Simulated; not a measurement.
All-electron atom: U53+ in [Kr] 4d3.

All-electron calculation, non-relativistic Kohn-Sham, LDA (Slater exchange, Perdew-Wang correlation), spin-unpolarised, spherical densities, point nucleus; relativity is left out, which matters for an element this heavy. Program: a radial shooting solver on a logarithmic mesh with Libxc functionals.

Energy parts (hartree):
| part | energy |
|---|---|
| total | -23566.9171 |
| kinetic | 23563.0629 |
| electron-nucleus | -51452.9084 |
| Hartree | 4632.3203 |
| exchange-correlation | -309.3920 |

Orbitals (lengths in bohr, moments of r in powers of bohr):
orbital,occ.,eigenvalue (hartree),<1/r>
1s,2,-3791.926,91.40
2s,2,-742.0202,21.69
2p,6,-721.5365,21.74
3s,2,-258.9876,8.685
3p,6,-249.3140,8.647
3d,10,-231.5204,8.574
4s,2,-124.8802,4.397
4p,6,-120.4559,4.352
4d,3,-112.5908,4.258
5s,0,-73.37106,2.631
5p,0,-71.16641,2.601

The highest occupied level is 4d at -3063.8 eV. The density falls to 0.001 e/bohr^3 at r = 0.86 bohr. Virial ratio -V/T = 2.00016. The electron density at the nucleus is 5.619e+05 e/bohr^3.

Run time: the run behind this took 0.09 s on one thread (processor not recorded).
